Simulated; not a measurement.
Hs4+, 104 electrons, occupied as [Rn] 5f14 6d4 (the NIST ground configuration).

Method: Dirac Kohn-Sham, PBE, spin-unpolarised, spherical densities, finite nucleus; open shells fill j = l - 1/2 first; Fermi nuclear charge, rms radius 5.97 fm (estimated from 0.836 A^(1/3) + 0.57 fm); computed with a radial shooting solver on a logarithmic mesh with Libxc functionals.

Energy parts (eV):
| part | energy |
|---|---|
| total | -1166224.33 |
| kinetic | 1601146.11 |
| electron-nucleus | -3166605.41 |
| Hartree | 416962.23 |
| exchange-correlation | -17727.26 |

Orbitals (lengths in bohr, moments of r in powers of bohr; <r^-3> diverges for s and p1/2):
orbital  occ.  eigenvalue (eV)   <1/r>  <r^-3>  small-component weight
1s1/2       2        -173515.1   169.8       -                1.88e-01
2s1/2       2        -34664.10   44.90       -                4.59e-02
2p1/2       2        -33715.32   45.29       -                4.64e-02
2p3/2       4        -24883.37   27.52   64350                3.59e-02
3s1/2       2        -9215.037   15.89       -                1.61e-02
3p1/2       2        -8756.311   15.89       -                1.61e-02
3p3/2       4        -6639.111   11.16   17180                1.30e-02
3d3/2       4        -5919.282   11.06    3105                1.29e-02
3d5/2       6        -5541.003   10.30    2133                1.22e-02
4s1/2       2        -2600.507   6.783       -                6.19e-03
4p1/2       2        -2379.053   6.698       -                6.11e-03
4p3/2       4        -1784.983   5.086    4945                4.91e-03
4d3/2       4        -1438.916   4.917   867.8                4.69e-03
4d5/2       6        -1339.299   4.648   575.7                4.43e-03
4f5/2       6        -884.0914   4.427   154.5                4.08e-03
4f7/2       8        -855.2521   4.326   140.9                3.97e-03
5s1/2       2        -675.1742   3.118       -                2.28e-03
5p1/2       2        -578.5450   3.013       -                2.17e-03
5p3/2       4        -413.9698   2.387    1361                1.69e-03
5d3/2       4        -272.9721   2.178   212.1                1.46e-03
5d5/2       6        -249.2124   2.066   137.6                1.36e-03
5f5/2       6         -86.6516   1.651   25.12                9.14e-04
5f7/2       8         -82.1485   1.607   22.39                8.75e-04
6s1/2       2        -145.4860   1.349       -                6.25e-04
6p1/2       2        -112.8927   1.234       -                5.35e-04
6p3/2       4         -81.9006  0.9721   240.3                3.67e-04
6d3/2       4         -45.1330  0.7406   23.93                2.15e-04
6d5/2       0         -42.5180  0.7001   15.01                1.94e-04
7s1/2       0         -42.0884  0.5558       -                1.31e-04
7p1/2       0         -33.8527  0.4892       -                1.04e-04
7p3/2       0         -28.4901  0.4153   45.01                8.12e-05

The highest occupied level is 6d3/2 at -45.133 eV. The density falls to 0.001 e/bohr^3 at r = 3.38 bohr. The electron density at the nucleus is 2.46e+07 e/bohr^3. For comparison, the ionisation energy in NIST's Atomic Spectra Database is 51.2 eV (semi-empirical). In exact Kohn-Sham theory the highest level is minus the ionisation energy, but local and semilocal functionals leave it too shallow, through self-interaction and a potential that decays too fast; potentials with the right tail come closer.

Beside tabulated values, note that spin-unpolarised runs miss the spin-polarisation part of the exchange energy of open shells.

Cost: the run behind this took 0.31 s on one thread (processor not recorded).
